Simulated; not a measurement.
Coupled-cluster run, CH$_{8}$ClInSiSn, SMILES `[CH3][SnH2][SiH2][InH][Cl]`.

```yaml
crystal:
  periodic: [false, false, false]
  atoms:
    - {symbol: C, position_ang: [-0.530789, -0.265268, 2.142523]}
    - {symbol: Sn, position_ang: [1.197591, -0.269174, 0.884255]}
    - {symbol: Si, position_ang: [0.506961, -0.766692, -1.540854]}
    - {symbol: In, position_ang: [-0.869281, 1.196627, -2.407399]}
    - {symbol: Cl, position_ang: [-2.358818, 1.861617, -0.689414]}
    - {symbol: H, position_ang: [-1.258450, 0.441960, 1.745590]}
    - {symbol: H, position_ang: [-0.248168, 0.026242, 3.154008]}
    - {symbol: H, position_ang: [-0.970852, -1.261919, 2.165572]}
    - {symbol: H, position_ang: [2.332224, -1.437354, 1.415653]}
    - {symbol: H, position_ang: [1.963907, 1.262416, 0.919167]}
    - {symbol: H, position_ang: [-0.386374, -1.960262, -1.579848]}
    - {symbol: H, position_ang: [1.670101, -1.038419, -2.430859]}
    - {symbol: H, position_ang: [-1.048041, 2.210217, -3.778394]}
basis:
  gaussian: {orbitals: def2-SVP}
correlation: {method: ccsd_t}
```

```sh
$ dft run in.yaml --threads 2 --pin off --events-out ev --progress --plain --max-ram 22528MiB --backend cuda --devices 0, --max-vram 18GiB
```

The program prints (abridged):

```
Functional definition: HF
1568 factors; integrals over basis functions are off by at most 1.5e-3 eV
mean field evaluation 1: about -32468.1282 eV, gradient 2.7e1 eV
mean field evaluation 2: about -32468.1453 eV, gradient 2.7e1 eV
mean field evaluation 4: about -32470.8858 eV, gradient 2.7e0 eV
mean field evaluation 8: about -32470.9268 eV, gradient 1.5e-1 eV
mean field evaluation 16: about -32470.9068 eV, gradient 4.6e-1 eV
mean field -32470.92693145 eV, -1193.2845551462 hartree, gradient 4.0e-6 eV, S^2 0.000000; 0 other end points of the search recorded, 0 dependent functions left out
19 core orbitals not correlated: weight in the atoms' cores, before any rotation towards them, 1.000 or more for the frozen orbitals, at most 0.000 for the correlated occupied ones
reference -32470.92693145 eV, -1193.2845551462 hartree; 25, 25 occupied and 98, 98 virtual orbitals, 1568 factors
second order -15.78316688 eV of doubles, -0.00000000 eV of singles
cycle   1  -17.22696271 eV  change    -1.4e0 eV  update   1.1e-1
cycle   2  -17.81062237 eV  change   -5.8e-1 eV  update   3.4e-2
cycle   3  -17.88563939 eV  change   -7.5e-2 eV  update   1.3e-2
cycle   4  -17.88253475 eV  change    3.1e-3 eV  update   4.0e-3
cycle   5  -17.88067318 eV  change    1.9e-3 eV  update   1.5e-3
cycle   6  -17.88034207 eV  change    3.3e-4 eV  update   4.8e-4
cycle   7  -17.88029751 eV  change    4.5e-5 eV  update   1.6e-4
cycle   8  -17.88033286 eV  change   -3.5e-5 eV  update   6.6e-5
cycle   9  -17.88034026 eV  change   -7.4e-6 eV  update   2.2e-5
perturbative correction -0.51586136 eV, -0.0189575553 hartree
Total energy: -32489.32313307 eV, -1193.9606030862 hartree
```

Run time 2.5 s (2 threads of an AMD EPYC 7R13 on a shared host and a share of an NVIDIA H100 80 GB); peak host memory 0.78 GiB.

The correlation energy is -18.396 eV, 2.8 % of it from (T); the T1 diagnostic reads 0.0104.
